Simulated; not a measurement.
Compare A (`CB(C)CN`) with its isomer B (`CCCBN`).

Gas-phase electronic energies from the program, PBE0-D4/def2-TZVP geometries. CCSD(T)/CBS is the MP2 limit (def2-TZVPP, def2-QZVPP) plus CCSD(T) − MP2 in def2-TZVPP, frozen cores. Functionals use def2-TZVPP. One conformer a species, not always the lowest.

Which isomer does CCSD(T)/CBS put lower? Give the gap. (An estimate is asked.)

Computed: B, by 115.1 kJ/mol.

Give E(B) − E(A) in kJ/mol with HF/def2-TZVPP, CCSD/def2-TZVPP, CCSD(T)/def2-TZVPP, MP2/def2-TZVPP, B2PLYP, r2SCAN-D4, ωB97M-V. (Best estimate.)

Computed: HF/def2-TZVPP -116.8, CCSD/def2-TZVPP -116.2, CCSD(T)/def2-TZVPP -116.8, MP2/def2-TZVPP -119.1, B2PLYP -116.2, r2SCAN-D4 -107.7, ωB97M-V -111.5. None reverses the order clearly.

Largest T1 diagnostic: 0.010.

Wall times of runs on species here: CCSD(T)/def2-TZVPP single point (2 runs), 10 to 13 min each. They ran on 4 threads of Arm Neoverse V2. Shared hosts; development build.
